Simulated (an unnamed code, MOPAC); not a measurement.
Bonds to the group Y in drum (HSn)5(YSn)O6(HCO2)6. Gas-phase values, no solvent. Each species was relaxed from one start; no search for lower structures was made at this level. In the def2 sets, heavy atoms carry core potentials. Strings in code marks are SMILES.

Quantity: electronic energy of isomers of C10H20O18Sn6 relative to drum (HSn)5(tert-butylSn)O6(HCO2)6, in kcal/mol. Semi-empirical values (MOPAC) are differences of heats of formation.

Level 1: PBE-D3(BJ)/def2-SVP (unnamed code)
Level 2: PBE0-D3(BJ)/def2-SVP // PBE-D3(BJ)/def2-SVP (unnamed code)
Level 3: AM1 // PBE-D3(BJ)/def2-SVP (MOPAC)
Level 4: PM3 // PBE-D3(BJ)/def2-SVP (MOPAC)

```csv
species,level 2,level 3,level 4
drum (HSn)5(n-butylSn)O6(HCO2)6,1.35,-11.6,-6.32
```

### Question
What does level 1 give for each?

### Answer

- drum (HSn)5(n-butylSn)O6(HCO2)6: 2.28
